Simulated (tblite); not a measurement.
Problem. What does the GFN2-xTB structure of InChI=1S/C4H10O2Si2/c1-3(5)8-2-4(8)6-7/h4,8H,2H2,1,7H3/t4-,8-/m0/s1 look like in three dimensions?

Solution. 
```xyz
18
C4H10O2Si2 angstrom
C     -2.6983    0.4426    0.9531
C     -2.2400    0.5499   -0.4767
O     -2.8807    1.1323   -1.3249
Si    -0.6040   -0.2658   -0.9805
C      0.0453   -1.7292    0.0337
C      0.8001   -0.4386    0.3053
O      2.1075   -0.4064   -0.1343
Si     3.1132    0.8431   -0.3535
H     -1.9043    0.7644    1.6232
H     -2.9195   -0.6006    1.1713
H     -3.5906    1.0432    1.1148
H     -0.2365   -0.1605   -2.3778
H     -0.5058   -2.1465    0.8648
H      0.6289   -2.4782   -0.4814
H      0.6933   -0.0180    1.3036
H      4.2655    0.1243   -0.8698
H      2.5442    1.8134   -1.2941
H      3.3727    1.5370    0.9117
```

Any rigid rotation of these coordinates is as good. Atoms count from 1 in this order. The 3-membered ring Si4–C5–C6 has internal angles of 47.0° to 67.0°. Si4 (SiH silicon) has angles from 47.0° to 119.6°. Si8 (oxygen-bound silicon) is distorted tetrahedral (angles from 99.1° to 114.0°). O7 (silyl ether oxygen) is bent (angle 130.5°).

Bonds between heavy atoms (Å): C1–C2 1.505, C2=O3 1.212, C2–Si4 1.896, Si4–C5 1.895, C5–C6 1.520, C6–O7 1.380, O7–Si8 1.619, Si4–C6 1.912.

Structure optimised with GFN2-xTB, isolated species.

Point group: C1 (no symmetry element, even within 0.4 Å). Its GFN2-xTB frequencies are all real (lowest 32 cm⁻¹). One conformer, not necessarily the lowest (C1–C2–Si4–C5 25°, C5–C6–O7–Si8 164°). 3 starts were optimised and ended at 0.00, 0.56 and 1.40 kcal/mol (GFN2-xTB); the lowest of these is shown.

On one thread, Arm Neoverse V1 (aarch64), shared host with 32 logical CPUs at a one-minute load of 34, this took 2.0 s wall. This is the geometry optimisation.

All values are computed, not measured.
